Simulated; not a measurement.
Program: an electronic-structure code.

The input (input.yaml):

```yaml
crystal:
  periodic: [false, false, false]
  atoms:
    - { symbol: Al, position_ang: [-0.157504, -0.208498, -0.077423] }
    - { symbol: C, position_ang: [1.369681, -0.73505, 1.069824] }
    - { symbol: C, position_ang: [0.019097, -0.35216, -2.036221] }
    - { symbol: C, position_ang: [-1.932368, 0.062966, 0.738953] }
    - { symbol: H, position_ang: [1.709096, 2.186713, 0.868638] }
    - { symbol: Cl, position_ang: [0.703648, 2.51725, 0.128048] }
    - { symbol: H, position_ang: [1.336548, -0.282046, 2.070488] }
    - { symbol: H, position_ang: [2.346306, -0.499992, 0.624226] }
    - { symbol: H, position_ang: [1.368334, -1.822894, 1.232849] }
    - { symbol: H, position_ang: [-0.170221, -1.382873, -2.370788] }
    - { symbol: H, position_ang: [-0.696478, 0.284491, -2.572352] }
    - { symbol: H, position_ang: [1.02422, -0.089142, -2.389894] }
    - { symbol: H, position_ang: [-2.548739, 0.771333, 0.170164] }
    - { symbol: H, position_ang: [-1.874433, 0.43034, 1.771387] }
    - { symbol: H, position_ang: [-2.497188, -0.880437, 0.772199] }
basis:
  gaussian: { orbitals: "6-31G*" }
hamiltonian:
  xc: b3lyp
  dispersion: d4
neb:
  order_check: false
  images: 7
  f_tol: 0.03
  max_iterations: 8
  optimiser: cg
  climbing: immediate
  final_atoms:
    - { symbol: Al, position_ang: [-0.61671941, 0.75847725, -0.52380341] }
    - { symbol: C, position_ang: [1.71914543, -0.47145056, 1.27994376] }
    - { symbol: C, position_ang: [0.10913854, -0.20721377, -2.05957031] }
    - { symbol: C, position_ang: [-2.00248319, 0.14352107, 0.70943273] }
    - { symbol: H, position_ang: [1.7516649, 0.62115872, 1.22308233] }
    - { symbol: Cl, position_ang: [0.02911441, 2.78443804, -0.28020167] }
    - { symbol: H, position_ang: [2.45582915, -0.80307281, 2.01672824] }
    - { symbol: H, position_ang: [1.96556781, -0.90553079, 0.30708891] }
    - { symbol: H, position_ang: [0.72882683, -0.80887267, 1.60278142] }
    - { symbol: H, position_ang: [0.07035796, -1.29511772, -1.91947119] }
    - { symbol: H, position_ang: [-0.46944707, 0.02251314, -2.96602352] }
    - { symbol: H, position_ang: [1.14806662, 0.07685387, -2.26531488] }
    - { symbol: H, position_ang: [-2.98300784, 0.54081277, 0.41293682] }
    - { symbol: H, position_ang: [-1.81820736, 0.4930964, 1.73209086] }
    - { symbol: H, position_ang: [-2.08784776, -0.94961193, 0.73039792] }
  initial_path: idpp
```

Command:

```bash
$ dft run input.yaml --threads 2 --pin off --max-ram 3072MiB --backend cpu --events-out ev --progress --plain --runs-dir out
```

Question: Does this input run?

Answer: The input was rejected before any iteration.

```
Error: YAML parse error: error: line 29 column 14: unknown variant `cg`, expected one of quadratic_models, fire, lbfgs
  --> <input>:29:14
   |
27 |   f_tol: 0.03
28 |   max_iterations: 8
29 |   optimiser: cg
   |              ^ unknown variant `cg`, expected one of quadratic_models, fire, lbfgs
30 |   climbing: immediate
31 |   final_atoms:
```

The B3LYP-D4/6-31G* path search behind this (15 atoms in its input) lasted 0.02 s of wall time on 2 threads of Arm Neoverse V1. The host was shared, and the program was a development build.
